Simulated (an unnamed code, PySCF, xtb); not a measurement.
Energy difference R1 → P1 + P2, each structure at its B3LYP-D3(BJ)/def2-SVP stationary point, reached from a drawn start (curvature not checked).
R1: C5H10O4 (SMILES COC(=O)OCC(C)O), charge 0, multiplicity 1.
P1: C4H6O3 (SMILES CC1COC(=O)O1), charge 0, multiplicity 1.
P2, CH4O (SMILES CO) (charge 0, multiplicity 1):
```xyz
6

C     -0.347     0.004     0.014
O      0.921    -0.444    -0.401
H     -0.510    -0.094     1.106
H     -1.102    -0.622    -0.488
H     -0.552     1.057    -0.266
H      1.589     0.099     0.035
```

P less R. No zero-point or thermal terms. One arrangement of each flexible species, with no search for the lowest.

Correlated levels freeze the cores.

The values were computed with the unnamed code (Gaussian orbitals); PySCF for the D3/D4 terms; xtb for the GFN methods. Each number belongs to the level named beside it.

| level | reaction energy (kcal/mol) |
|---|---|
| GFN1-xTB | 3.16 |
| HF/cc-pVDZ | 8.56 |
| SVWN5/def2-TZVPP | 12.97 |
| PBE/def2-TZVPP | 5.58 |
| r2SCAN-D3(BJ)/def2-TZVPP | 8.84 |
| B3LYP/def2-TZVPP | 5.96 |
| B3LYP-D3(BJ)/def2-TZVPP | … |
| MP2/cc-pVTZ | … |
| CCSD(T)/cc-pVDZ | … |

Problem. Complete the blanks.

Solution. 
- B3LYP-D3(BJ)/def2-TZVPP, reaction energy (kcal/mol): 8.51
- MP2/cc-pVTZ, reaction energy (kcal/mol): 9.19
- CCSD(T)/cc-pVDZ, reaction energy (kcal/mol): 9.79

The unnamed code is a first-principles code.
